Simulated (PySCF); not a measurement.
Isomers of C2H4N2. Isolated molecules, 0 K electronic values unless said otherwise. One relaxed conformer stands for each flexible species; it need not be the lowest. Strings in code marks are SMILES.

The S1–T1 gap (TDA) from two functionals at the same geometries (r2SCAN-D4/def2-TZVP), both in PySCF: PBE-D3(BJ)/def2-TZVP and r2SCAN-D4/def2-TZVP. Excitations are Tamm–Dancoff values on a coarser integration grid. The basis has no diffuse functions, so Rydberg states are missing or too high.

```
species                                   PBE-D3(BJ)/def2-TZVP (eV)
----------------------------------------  -------------------------
`N(/C=N/[H])=C` (C–N–C–N torsion 52°)                          0.63
`N=C=NC`                                                       0.78
`CNC#N`                                                        0.28
`N=C=CN`                                                       0.49
`[H]/N=C/C=N/[H]` (N–C–C–N torsion 180°)                       0.65
`NC#CN`                                                        0.19
```

Q: What does r2SCAN-D4/def2-TZVP give for each?

A: 
- `N(/C=N/[H])=C` (C–N–C–N torsion 52°): 0.86
- `N=C=NC`: 1.15
- `CNC#N`: 0.50
- `N=C=CN`: 0.60
- `[H]/N=C/C=N/[H]` (N–C–C–N torsion 180°): 0.74
- `NC#CN`: 0.42
Over these rows, drawn at random from the members with no instability flagged (it was tested for open shells, ions and some series alone), PBE minus r2SCAN-D4: mean -0.21 eV, from -0.37 eV to -0.09 eV.
